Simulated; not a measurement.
`[F][Ga]([F])[CH2][SeH]` → `[CH2]` (triplet) + `[F][Ga]([F])[SeH]`  (formal loss of a carbene)

Gas-phase electronic energies from the program, PBE0-D4/def2-TZVP geometries. CCSD(T)/CBS is the MP2 limit (def2-TZVPP, def2-QZVPP) plus CCSD(T) − MP2 in def2-TZVPP, frozen cores. This one scheme is used for every species. Functionals use def2-TZVPP. Triplets are unrestricted, without spin–orbit coupling. For Ga, Se outer-core shells are correlated without core-valence functions, which leaves a few kJ/mol of doubt a bond. Scalar relativity is left out up to krypton. Each species was taken in one conformer, which may not be the lowest.

CCSD(T)/CBS gives +333.7 kJ/mol.

Another level gave +334.9 kJ/mol. Which?
A. revPBE/def2-TZVPP
B. MP2/def2-TZVPP
C. BHLYP/def2-TZVPP
D. BLYP-D4/def2-TZVPP

B. MP2/def2-TZVPP 334.9, BHLYP 295.5, revPBE 306.7, BLYP-D4 326.7 kJ/mol.

Largest T1 diagnostic among the species: 0.013.

From r2SCAN to r2SCAN0 (25 % exact exchange), in def2-TZVPP and without D4, ΔE moves by −7.4 kJ/mol. The D4 term adds +12.0 kJ/mol with B3LYP and +6.3 kJ/mol with PBE0; it sums over pairs of atoms, weighted by their polarisabilities, and B3LYP, whose exchange is more repulsive, gets the larger term.

CCSD(T)/CBS has its own doubt, a few kJ/mol and more with outer-core shells, so smaller differences from it don't rank the levels.

B3LYP here is the variant with VWN-RPA as its local correlation; programs differ in this.

Wall-clock times of runs on species here (3 to 8 atoms): BLYP-D4/def2-TZVPP single point (3 runs), 0.45 to 2.6 s each; PBE0-D4/def2-TZVP vibrational analysis (3 runs), 1.9 s to 3.2 min each. They ran on 2 to 4 threads of AMD EPYC 7R13 or Arm Neoverse V2. The hosts were shared with other jobs. The program was a development build.
